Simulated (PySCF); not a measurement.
From one molecule to another.

First species: C7H9NOSi.
Geometry (GFN2-xTB, Å), atoms numbered from 1 in this order:
```xyz
19
C7H9NOSi angstrom
C      4.515   -0.803    0.684
C      3.378   -0.836    0.297
Si     1.631   -0.952   -0.289
O      1.304    0.626   -0.555
C      0.155    1.211   -1.063
N     -1.041    0.722   -0.456
C     -1.800   -0.312   -0.920
C     -2.781   -0.577   -0.008
C     -2.602    0.322    1.065
C     -1.522    1.100    0.763
H      5.512   -0.762    1.019
H      1.546   -1.720   -1.538
H      0.757   -1.524    0.738
H      0.095    1.029   -2.146
H      0.241    2.291   -0.884
H     -1.590   -0.764   -1.869
H     -3.544   -1.324   -0.094
H     -3.204    0.386    1.950
H     -1.058    1.894    1.312
```

Second species: C4H11NS2Si.
SMILES with atom numbers: `[CH2:1]=[CH:2][S:3][Si@@H:4]([SH:5])[N:6]([CH3:7])[CH3:8]` (hydrogens: H9, H10 on C1; H11 on C2; H12 on Si4; H13 on S5; H14, H15, H16 on C7; H17, H18, H19 on C8)

Structure used (GFN2-xTB), in Å, numbered top down from 1:
```xyz
19
C4H11NS2Si angstrom
C      3.4225    0.3732   -0.3926
C      2.9428   -0.8402   -0.5967
S      1.3123   -1.4305   -0.3274
Si     0.1289    0.2886    0.2186
S      0.2428    1.8830   -1.2270
N     -1.4759   -0.2906    0.2373
C     -1.8271   -1.5918    0.7574
C     -2.5885    0.6300    0.2547
H      2.8264    1.1890   -0.0243
H      4.4560    0.5888   -0.6030
H      3.5628   -1.6442   -0.9640
H      0.6657    0.8574    1.4558
H      0.7308    1.1624   -2.2241
H     -2.6603   -2.0007    0.1821
H     -0.9783   -2.2642    0.6726
H     -2.1270   -1.5317    1.8087
H     -2.2959    1.5698   -0.2051
H     -2.9245    0.8298    1.2770
H     -3.4233    0.2065   -0.3072
```

Levels: PBE0/pcSseg-1 for dipole moment, HOMO energy, LUMO energy and HOMO–LUMO gap; GFN2-xTB for rotational constant A and rotational constant C. Geometries: GFN2-xTB. All species are isolated and taken at one optimised geometry, non-relativistic unless stated. Electronic properties by PySCF.

Dipoles, sizes and rotational constants follow the conformer. The torsions of the flexible species, by atom-mapped SMILES:
- `[CH:1]#[C:2][SiH2:3][O:4][CH2:5][n:6]1[cH:7][cH:8][cH:9][cH:10]1`: C2–Si3–O4–C5 177°, Si3–O4–C5–N6 47°, O4–C5–N6–C7 -93°
- `[CH2:1]=[CH:2][S:3][Si@@H:4]([SH:5])[N:6]([CH3:7])[CH3:8]`: C1–C2–S3–Si4 6°, C2–S3–Si4–S5 55°, S3–Si4–N6–C7 40°, H–S5–Si4–S3 17°

| property | column X | column Y |
| --- | --- | --- |
| dipole moment | 0.95 D | 0.93 D |
| HOMO energy | -6.58 eV | -6.39 eV |
| LUMO energy | -0.12 eV | -0.20 eV |
| HOMO–LUMO gap | 6.46 eV | 6.19 eV |
| rotational constant A | 1.671 GHz | 3.007 GHz |
| rotational constant C | 0.625 GHz | 0.559 GHz |

(1) Which column belongs to which species?

(2) How does each property change from the first species to the second?

## Answers

(1) Column X is the second species and column Y the first. The first has 19 atoms and 80 electrons, the second 19 and 88.

(2) dipole moment +0.02 D; HOMO energy -0.19 eV; LUMO energy +0.08 eV; HOMO–LUMO gap +0.27 eV; rotational constant A -1.336 GHz; rotational constant C +0.066 GHz.

On the first: In atomic units the dipole is 0.37 e·bohr (1 au = 2.5417 D).

On the second: The dipole equals about 3.2 × 10⁻³⁰ C·m (1 D = 3.33564 × 10⁻³⁰ C·m).

Time and hardware: of two timed runs behind this (PBE0/pcSseg-1 NMR shielding; inputs of 19 atoms), the shorter took 54 s of wall time and the longer 79 s, on one thread of Arm Neoverse N1 or Arm Neoverse V2. The hosts were shared, so the times are rough.
